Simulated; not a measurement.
System: trifluoro(methyl)silane, CH3F3Si, charge 0, multiplicity 1. 
Coordinates optimised at B3LYP-D3(BJ)/def2-TZVP:
SMILES: F[Si](F)(C)F
```xyz
8

Si     0.0359     0.0000    -0.0011
F      0.6098     1.3926    -0.4934
F      0.5927    -1.1086    -0.9871
F      0.6652    -0.2858     1.4249
C     -1.7960     0.0018     0.0534
H     -2.2085     0.2000    -0.9369
H     -2.1581     0.7710     0.7369
H     -2.1700    -0.9647     0.3943
```
Charge 0, spin multiplicity 1.

Wanted: vertical ionisation energy (to the doublet state of charge +1; each state is the SCF solution reached for its spin; the molecule has degenerate orbitals, so one determinant may break the symmetry), in eV. Valence correlation only, unless marked. Open shells are spin-unrestricted. Spin-orbit coupling is left out. No relativistic terms. Basis-set limits of correlation are two-point, X^-3; Hartree-Fock from the larger set.

```json
[
 {"level": "HF/aug-cc-pV(D+d)Z", "program": "unnamed code", "vertical ionisation energy (eV)": "12.62"},
 {"level": "HF/aug-cc-pV(Q+d)Z", "program": "unnamed code", "vertical ionisation energy (eV)": "12.49"},
 {"level": "r2SCAN/def2-TZVPD", "program": "unnamed code", "vertical ionisation energy (eV)": "12.65"},
 {"level": "wB97X-V/def2-TZVPD", "program": "unnamed code", "vertical ionisation energy (eV)": "13.10"},
 {"level": "RI-MP2/aug-cc-pV(Q+d)Z", "program": "unnamed code", "vertical ionisation energy (eV)": "13.37"}
]
```

### Question
Predict the CCSD(T)/CBS(aug-cc-pV(T+d)Z,aug-cc-pV(Q+d)Z) result.

### Answer
13.35 eV
